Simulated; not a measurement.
Basis sets compared for fac-Cr(formylacetonate)3 (C₁₂H₁₅CrO₆). Total charge 0; quartet. Geometry PBE-D4/def2-SVP. The program on 2 threads of AMD EPYC 7R13 on a shared host and a share (18 GiB) of an NVIDIA H100 80GB HBM3; times are rough, and most runs start from earlier orbitals.

```xyz
34

Cr    0.602    0.163   -0.155
O     1.379    0.100   -1.957
C     1.285   -0.885   -2.761
C     0.604   -2.096   -2.558
C    -0.105   -2.400   -1.371
C    -0.828   -3.720   -1.235
O    -0.192   -1.622   -0.359
H     1.807   -0.751   -3.738
H     0.623   -2.837   -3.369
H    -0.435   -4.264   -0.351
H    -0.727   -4.356   -2.133
H    -1.903   -3.529   -1.037
O     1.418    1.929    0.114
C     0.882    3.040   -0.208
C    -0.382    3.249   -0.783
C    -1.274    2.196   -1.103
C    -2.622    2.502   -1.712
O    -1.026    0.955   -0.916
H     1.505    3.943   -0.004
H    -0.686    4.284   -0.991
H    -2.697    2.009   -2.703
H    -2.802    3.587   -1.828
H    -3.418    2.061   -1.078
O     2.231   -0.675    0.552
C     2.456   -0.914    1.784
C     1.608   -0.665    2.876
C     0.325   -0.079    2.746
C    -0.533    0.148    3.969
O    -0.193    0.292    1.637
H     3.448   -1.375    2.004
H     1.966   -0.942    3.877
H    -0.767    1.229    4.057
H    -0.049   -0.200    4.900
H    -1.501   -0.377    3.837
```

The 6-31G sets use Cartesian d functions. Single mean-field runs in def2-TZVP are fitted with def2-universal-jkfit.

Binding counts from free atoms (Cr septet, O triplet, C triplet, H doublet) in the same basis, without a counterpoise term.

```csv
level,functions,energy (Eh),HOMO (eV),LUMO (eV),binding per atom (eV),wall time
HF/STO-3G,123,-1933.3461,-6.01,5.87,3.95,1.9 s
HF/6-31G,221,-1955.3717,-8.93,2.28,3.11,2.4 s
PBE-D4/def2-SVP,358,-1960.2702,-4.66,-2.89,5.00,4.3 s
PBE0-D4/def2-SVP,358,-1960.2952,-6.40,-1.82,4.83,5 s
```

(1) Estimate the rows for PBE-D4/def2-TZVP (with forces), PBE0-D4/def2-TZVP.

Results:

(1) 
| level | functions | energy (Eh) | HOMO (eV) | LUMO (eV) | binding per atom (eV) | wall time |
| --- | --- | --- | --- | --- | --- | --- |
| PBE-D4/def2-TZVP (with forces) | 693 | -1961.4397 | -4.65 | -2.97 | 4.91 | 8 s |
| PBE0-D4/def2-TZVP | 693 | -1961.4579 | -6.43 | -1.87 | 4.75 | 6 s |
